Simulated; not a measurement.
The structure below was handed to an optimiser as a first guess. ClH3Si2, drawn as [SiH2]=[SiH]Cl.

```xyz
6

Si    -0.0548     0.7043     0.6588
Cl    -1.9108     0.8608     1.6149
Si     0.2394    -0.7199    -0.7539
H      1.0350     1.6265     1.0112
H      1.5426    -0.8304    -1.4259
H     -0.8514    -1.6413    -1.1051
```
Charge 0, spin multiplicity 1.

Calculation: PBE/def2-TZVP, restricted as run.

After 7 energy evaluations the energy has fallen by 5.00 kcal/mol and the intended bonds are there. The end point (Cs): first-order saddle, 303i cm⁻¹. The lowest imaginary mode moves mainly H6, H4, H5. The symmetry of the start probably held the run here.
Pushed off the saddle, the structure relaxes by a further 2.85 kcal/mol and now the bonds are those of the previous point (now against before: Si–Si 2.21 against 2.14 Å; sorted bond angles differing by up to 11°; Cl–Si–Si–H torsions 45/167° against 0/180°). The end point (C1): minimum.

Final geometry:
```xyz
6

Si     0.0004     0.5899     0.7843
Cl    -1.8183     0.9956     1.6722
Si     0.1380    -0.6316    -1.0492
H      0.8484     1.8136     0.9449
H      1.5810    -0.9927    -1.2533
H     -0.7025    -1.8713    -0.9917
```

Another start of this set ends 1.10 kcal/mol lower at this level ([SiH3][Si]Cl; Cs). Bonds are judged by distance (1.2 times the sum of covalent radii, 1.32 for bridging hydrogen, 1.5 where pieces are held stiffly; atoms across a flat four-ring of two O, N, S or halogen bridges, and doubly bridged s-block atoms, are not joined).
